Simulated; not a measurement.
Gas-phase electronic energies from the program, PBE0-D4/def2-TZVP geometries. CBS: MP2 limit from def2 TZ/QZ plus the TZ coupled-cluster correction, frozen cores. This one scheme is used for every species. Functionals use def2-TZVPP. Each species was taken in one conformer, which may not be the lowest.

Reaction (cleavage of the Si–Al bond): `[CH3][AlH][SiH2]Cl` + HCl → `Cl[SiH2]Cl` + `[CH3][AlH2]`

| level | ΔE (kcal/mol) |
| --- | --- |
| PBE-D4 | -18.4 |
| CCSD(T)/def2-TZVPP | -21.2 |

Problem. What does CCSD(T)/CBS give? (Estimate.)

Solution. The calculation gave: -21.9 kcal/mol. The listed levels differ from it by 3.5, 0.7 kcal/mol.

Largest T1 diagnostic among the species: 0.010.

Leaving LDA and LC-ωPBE aside and taking each functional with its dispersion term where it has one, the values, not all of them listed here, spread over 6.4 kcal/mol, from B97M-V to PBE-D4. At CCSD(T), def2-SVP lies +1.0 kcal/mol from the extrapolated value and def2-TZVPP +0.8 kcal/mol.

CCSD(T)/CBS has its own doubt, a few kJ/mol and more with outer-core shells, so smaller differences from it don't rank the levels.

Wall-clock times of runs on species here (2 to 10 atoms): CCSD(T)/def2-SVP single point (4 runs), 0.1 to 8.5 s each; PBE0-D4/def2-TZVP vibrational analysis (4 runs), 1.5 s to 5.8 min each. They ran on 2 threads of AMD EPYC (where recorded). Some hosts were shared with other jobs. The program was a development build.
